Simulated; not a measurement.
Reactions of `[NH2][Al]([OH])[SiH2]Cl`.

Computed with an electronic-structure code on PBE0-D4/def2-TZVP structures; ΔE is electronic, products minus reactants. CCSD(T)/CBS is the MP2 limit (def2-TZVPP, def2-QZVPP) plus CCSD(T) − MP2 in def2-TZVPP, frozen cores. This one scheme is used for every species. Functionals use def2-TZVPP. B3LYP here is the variant with VWN-RPA as its local correlation; programs differ in this. For Se outer-core shells are correlated without core-valence functions, which leaves a few kJ/mol of doubt a bond. Scalar relativity is left out up to krypton. Each species was taken in one conformer, which may not be the lowest.

```csv
reaction,HF/CBS(def2) (kcal/mol),PBE-D4 (kcal/mol),B3LYP-D4 (kcal/mol),ωB97M-V (kcal/mol),CCSD(T)/CBS(def2) (kcal/mol)
`[NH2][Al]([OH])[SiH2]Cl` + `O[SiH](Cl)Cl` → `Cl[SiH2]O[SiH](Cl)Cl` + `[NH2][AlH][OH]`,-32.3,-20.3,-26.7,-27.4,-26.6
`[NH2][Al]([OH])[SiH2]Cl` + `B[SeH]` → `B[Se][SiH2]Cl` + `[NH2][AlH][OH]`,-13.0,-9.7,-11.5,-13.1,-12.7
`[NH2][Al]([OH])[SiH2]Cl` + `C=N` → `C=N[SiH2]Cl` + `[NH2][AlH][OH]`,-14.4,-7.7,-11.3,-12.5,-10.8
`[NH2][Al]([OH])[SiH2]Cl` + `C=CCN` → `C=CCN[SiH2]Cl` + `[NH2][AlH][OH]`,-18.6,-13.1,-16.9,-18.3,-16.6
`[NH2][Al]([OH])[SiH2]Cl` + H₂O → `[NH2][Al]([OH])[OH]` + `[SiH3]Cl`,-35.5,-24.5,-29.7,-30.9,-29.6
`[NH2][Al]([OH])[SiH2]Cl` + `BCC=O` → `BC(C=O)[SiH2]Cl` + `[NH2][AlH][OH]`,-0.4,0.3,-1.5,-3.8,-2.4
`[NH2][Al]([OH])[SiH2]Cl` + `C=N` → `C=[N][Al]([NH2])[OH]` + `[SiH3]Cl`,-16.9,-7.8,-12.6,-13.0,-11.8
`[NH2][Al]([OH])[SiH2]Cl` + `F[Si](F)(S)Cl` → `F[Si](F)(Cl)S[SiH2]Cl` + `[NH2][AlH][OH]`,-13.3,-12.0,-14.1,-15.4,-14.1
```

Largest T1 diagnostic: 0.014, for `BCC=O`.

Wall-clock times of runs on species here (3 to 14 atoms): PBE-D4/def2-TZVPP single point (18 runs), 0.25 to 23 s each on 2 to 4 threads, plus one NVIDIA H100 GPU for 3 of the runs; PBE0-D4/def2-TZVP vibrational analysis (10 runs), 0.8 s to 2 min each on 2 threads. They ran on various AMD EPYC and Arm Neoverse processors (where recorded). Some hosts and some GPUs were shared, and the program was a development build.
